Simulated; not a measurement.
Ionisation ladder of caesium, from Cs XLV to Cs LV. Each ion is in the ground configuration listed by NIST, and IE = E(next ion) - E(this ion), with E = 0 for the bare nucleus. All-electron calculation, Dirac Kohn-Sham, PBE, spin-unpolarised, spherical densities, finite nucleus; open shells fill j = l - 1/2 first; Fermi nuclear charge, rms radius 4.8041 fm. Program: a radial shooting solver on a logarithmic mesh with Libxc functionals.

species    configuration  E (hartree)  IE, Delta-SCF (eV)  IE, NIST (eV)    kind  error (eV)
Cs XLV          [Ne] 3s1   -5920.1195              3491.1           3485  theory        +6.1
Cs XLVI             [Ne]   -5791.8236              8003.5           7989  theory       +14.5
Cs XLVII    [He] 2s2 2p5   -5497.7005              8243.2           8224  theory       +19.2
Cs XLVIII   [He] 2s2 2p4   -5194.7683              8484.8           8484  theory        +0.8
Cs XLIX     [He] 2s2 2p3   -4882.9567              8728.0           8726  theory        +2.0
Cs L        [He] 2s2 2p2   -4562.2079              9374.8           9350  theory       +24.8
Cs LI       [He] 2s2 2p1   -4217.6888              9634.6           9629  theory        +5.6
Cs LII          [He] 2s2   -3863.6248             10008.7           9974  theory       +34.7
Cs LIII         [He] 2s1   -3495.8103             10212.9        10208.8  theory        +4.1
Cs LIV              [He]   -3120.4925               42043        41861.1  theory      +181.6
Cs LV                1s1   -1575.4520               42870        42913.1  theory       -42.9

Reference values: NIST Atomic Spectra Database (exp. = measured, semi-emp. = semi-empirical, theory = theoretical value adopted there). The ionisation energy per charge of the ion left behind rises most, in proportion, at Cs LIV ([He]), from 192.70 to 778.57 eV. Spin polarisation and multiplet splitting are left out, so open shells lie too high by an amount that depends on their filling.

Beside tabulated values, note that spin-unpolarised runs miss the spin-polarisation part of the exchange energy of open shells.

Time and hardware: 11 timed runs behind this took 0.02 to 0.05 s of wall time each (median 0.04 s), on one thread (processor not recorded).
